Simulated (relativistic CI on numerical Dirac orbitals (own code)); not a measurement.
**Bk3+: 5f valence photoemission**

Computed with this model: Dirac-Coulomb-Breit CI, separate exchange-only KLI orbitals for each configuration, QED by a radiative potential, valence Slater integrals scaled by 0.7, multiplet model of photoemission in the sudden approximation; configurations [Rn] 5f8 → [Rn] 5f7; 300 K; Lorentzian 0.14 eV and Gaussian 0.3 eV FWHM. Energies are those of the free ion, without screening or charge transfer. The energies are binding energies and can lie tens of eV above those of solids. S is read from ⟨S²⟩ = S(S + 1).

Field parameters in Wybourne normalisation. The field is a parameter set, without covalency.

free ion: ground-state S = 2.65, centroid 37.20 eV. Peaks (eV, height): 34.4 (67), 36.2 (28), 37.3 (100), 38.3 (50), 38.7 (46), 39.8 (11).

D3d, B20 = 830, B40 = -3950, B43 = -1780, B60 = -900, B63 = -20, B66 = 2000 cm⁻¹: ground-state S = 2.65, centroid 37.21 eV. Peaks (eV, height): 34.4 (57), 36.2 (25), 37.4 (100), 38.3 (40), 38.8 (40), 39.8 (9).

Strongest unbroadened transitions for D3d, B20 = 830, B40 = -3950, B43 = -1780, B60 = -900, B63 = -20, B66 = 2000 cm⁻¹:

```tsv
Energy (eV)	Relative strength
34.41	21.0
34.42	23.4
34.46	100.0
34.47	50.9
36.17	29.1
36.22	17.6
36.79	18.6
36.94	14.2
37.26	15.4
37.31	50.3
37.34	95.6
37.52	18.6
37.56	16.2
37.59	32.5
37.64	22.0
38.26	28.3
38.35	23.6
38.80	57.3
```
